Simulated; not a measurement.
The numbers below are computed, except where a source is named.
Cm, 96 electrons, occupied as [Rn] 5f7 7s2 7d1 (not the ground configuration).

Code: a radial shooting solver on a logarithmic mesh with Libxc functionals. Model: Dirac Kohn-Sham, RPBE, spin-unpolarised, spherical densities, finite nucleus; open shells are shared between the two j in proportion to 2j + 1; Fermi nuclear charge, rms radius 5.8153 fm.

Energy parts (eV):
| part | energy |
|---|---|
| total | -852804.97 |
| kinetic | 1068379.17 |
| electron-nucleus | -2222448.22 |
| Hartree | 315379.09 |
| exchange-correlation | -14115.01 |

Orbitals (lengths in bohr, moments of r in powers of bohr; <r^-3> diverges for s and p1/2):
orbital  occ.  eigenvalue (eV)  <r^-3>
1s1/2       2        -128370.5       -
2s1/2       2        -24378.39       -
2p1/2       2        -23571.14       -
2p3/2       4        -18832.41   41290
3s1/2       2        -6244.416       -
3p1/2       2        -5869.775       -
3p3/2       4        -4765.725   10440
3d3/2       4        -4170.552    1865
3d5/2       6        -3952.075    1399
4s1/2       2        -1636.679       -
4p1/2       2        -1464.254       -
4p3/2       4        -1170.259    2820
4d3/2       4        -895.7055   477.4
4d5/2       6        -842.4212   347.8
4f5/2       6        -480.9559   88.20
4f7/2       8        -466.5688   82.07
5s1/2       2        -376.4821       -
5p1/2       2        -307.1379       -
5p3/2       4        -234.0164   698.3
5d3/2       4        -132.0158   99.85
5d5/2       6        -121.0870   71.56
6s1/2       2         -60.6379       -
6p1/2       2         -40.0467       -
6p3/2       4         -28.0766   108.0
5f5/2       3         -12.4565   9.097
5f7/2       4         -11.0513   8.204
7s1/2       2          -7.7460       -
7d3/2     0.4          -0.7494  0.2500
7d5/2     0.6          -0.7219  0.1854

The highest occupied level is 7d5/2 at -0.722 eV. The density falls to 0.001 e/bohr^3 at r = 4.86 bohr. Summed over all electrons, <r^2> = 224.9 bohr^2, which gives a Langevin (diamagnetic) susceptibility term of -178 x 10^-6 cm^3/mol.

Timing: the run behind this took 0.24 s on one thread (processor not recorded).
